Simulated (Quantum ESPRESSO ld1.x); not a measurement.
Species: Pa59+. Configuration: [Ar] 3d10 4s2 4p2 (the NIST ground configuration). All-electron calculation, scalar-relativistic Kohn-Sham, LDA (Slater exchange, VWN5 correlation), spin-polarised, spherical densities, point nucleus; open shells are filled with parallel spins first. Program: ld1.x of Quantum ESPRESSO 7.5.

Normalised radial functions P(r) = r R(r), r in bohr:

r	3p down	3d down	4s up
0.0009969	0.0204	0.0001	0.3265
0.001267	0.0300	0.0002	0.3785
0.001598	0.0434	0.0004	0.4329
0.002032	0.0636	0.0007	0.4918
0.002562	0.0918	0.0012	0.5481
0.003257	0.1337	0.0023	0.6007
0.004108	0.1912	0.0043	0.6388
0.005222	0.2748	0.0080	0.6546
0.006639	0.3903	0.0150	0.6323
0.008372	0.5399	0.0273	0.5587
0.01064	0.7395	0.0503	0.4124
0.01342	0.9749	0.0894	0.1928
0.01706	1.2478	0.1594	-0.1122
0.02169	1.5119	0.2772	-0.4652
0.02735	1.6898	0.4592	-0.7842
0.03477	1.6872	0.7436	-0.9775
0.04386	1.3860	1.1286	-0.9023
0.05575	0.6767	1.6314	-0.4590
0.07087	-0.4053	2.1767	0.3042
0.08938	-1.5872	2.6174	1.0710
0.1136	-2.5471	2.8072	1.4129
0.1433	-2.8430	2.6015	0.9161
0.1822	-2.3898	1.9998	-0.3808
0.2297	-1.5172	1.2416	-1.7034
0.292	-0.6746	0.5676	-2.2468
0.3713	-0.1975	0.1787	-1.7244
0.4682	-0.0368	0.0373	-0.8374
0.5952	-0.0034	0.0041	-0.2323
0.7506	-0.0002	0.0002	-0.0364
0.9542	0.0000	0.0000	-0.0025

3p down: eigenvalue -7604.4 eV, 1 radial node at r = 0.0652 bohr, <r> = 0.151 bohr, 90 % of the charge inside 0.225 bohr. 3d down: eigenvalue -6778.4 eV, 0 radial nodes, <r> = 0.136 bohr, 90 % of the charge inside 0.210 bohr. 4s up: eigenvalue -4212.0 eV, 3 radial nodes at r = 0.0157, 0.0649, 0.171 bohr, <r> = 0.292 bohr, 90 % of the charge inside 0.413 bohr.

Cost: the calculation behind this needed 0.66 s (wall time) on one thread (processor not recorded).
